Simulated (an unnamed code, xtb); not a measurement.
One start, two levels: C2H8Cl2Si2, drawn as ClCC[SiH2][SiH2]Cl.

```xyz
14

C     -0.2727    -1.8766     1.2170
Cl    -1.2660    -1.2812     2.5756
Cl    -1.6616     2.2789    -1.9608
Si     0.3602     1.9372    -1.5390
Si     0.5253     0.6782     0.2962
C     -0.3681    -0.9473     0.0081
H     -0.6489    -2.8815     0.9316
H      0.7831    -1.9831     1.5457
H      0.9849     1.2339    -2.6691
H      1.0420     3.2208    -1.3167
H      1.9428     0.4168     0.5858
H     -0.0875     1.3899     1.4274
H      0.0996    -1.4424    -0.8687
H     -1.4330    -0.7436    -0.2329
```
Charge 0, spin multiplicity 1.

With GFN2-xTB as run in xtb 6.7.1 the first stationary point (very flat minimum (lowest mode 7 cm⁻¹; its symmetry is not resolved)) lies 5.41 kcal/mol below the start; the intended bonds are there; point group C1.

Problem. What does PBE0/def2-TZVP, restricted as run in the unnamed code give from the same start?

Solution. The same connectivity: the first stationary point (minimum) lies 4.17 kcal/mol below the start; the intended bonds are there; point group C1.
Distances (Å): C1–Cl2 1.788, C1–C6 1.515, C1–H7 1.090, C1–H8 1.090, Cl3–Si4 2.070, Si4–Si5 2.343, Si4–H9 1.487, Si4–H10 1.485, Si5–C6 1.891, Si5–H11 1.492, Si5–H12 1.485, C6–H13 1.097, C6–H14 1.094; angles (°): Cl2–C1–C6 112.2, Cl2–C1–H7 106.0, Cl2–C1–H8 106.2, C6–C1–H7 111.7, C6–C1–H8 111.7, H7–C1–H8 108.7, Cl3–Si4–Si5 108.9, Cl3–Si4–H9 107.0, Cl3–Si4–H10 107.6, Si5–Si4–H9 112.0, Si5–Si4–H10 112.5, H9–Si4–H10 108.5, Si4–Si5–C6 109.4, Si4–Si5–H11 108.1 (the first ones only). PBE0: Another start of this set ends 53.0 kcal/mol lower at this level (C[Si@H](Cl)C[SiH2]Cl; C1). Bonds are judged by distance (1.2 times the sum of covalent radii, 1.32 for bridging hydrogen, 1.5 where pieces are held stiffly; atoms across a flat four-ring of two O, N, S or halogen bridges, and doubly bridged s-block atoms, are not joined).
